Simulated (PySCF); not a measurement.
Input for PySCF:
```python
from pyscf import gto, scf, mp

mol = gto.Mole()
mol.atom = '''
    C     1.83398910   -0.05855055   -0.51584743
    O     1.01366474   -0.97588336    0.14035165
    C     0.17203845   -0.38862694    1.06563895
    C    -0.92067166    0.49003002    0.28976070
    C    -1.82286023   -0.43923206   -0.53159534
    O    -0.31173085    1.44111504   -0.39772340
    H     1.16581367    0.77483482   -0.87095043
    H     2.30969825   -0.56454254   -1.35220486
    H     2.57575336    0.38630225    0.15658947
    H     0.71290705    0.28270287    1.74358571
    H    -0.32942819   -1.18480196    1.61486023
    H    -1.50146339    0.93127672    1.13008781
    H    -2.55124252    0.16137083   -1.07071367
    H    -1.22878006   -0.99088187   -1.25557556
    H    -2.34370308   -1.13983724    0.11555395
'''
mol.basis = 'def2-sv(p)'
mol.spin = 1
mol.verbose = 3
mol.build()

mf = scf.UHF(mol)
mf.kernel()

pt = mp.MP2(mf, frozen=7)
pt.kernel()
print('E(MP2) = %.10f' % pt.e_tot)
```

**Question.** What does this run give for the SCF-reference <S^2>, number of basis functions, SCF-reference dipole moment, nuclear repulsion energy, total energy, SCF-reference Mulliken (on the basis functions themselves) charges in atom order?

**Answer.** 
```json
{
  "SCF-reference <S^2>": "0.764",
  "number_of_basis_functions": "102",
  "SCF-reference dipole moment": "1.23 D",
  "nuclear_repulsion_energy": "262.0312 Eh",
  "total_energy": "-306.8704 Eh",
  "SCF-reference Mulliken (on the basis functions themselves) charges in atom order": "C1 -0.11, O2 -0.55, C3 0.08, C4 -0.03, C5 -0.31, O6 -0.28, H7 0.17, H8 0.14, H9 0.11, H10 0.12, H11 0.13, H12 0.13, H13 0.13, H14 0.14, H15 0.12"
}
```

These values belong to the state on which the SCF converged, which isn't shown to be the lowest.
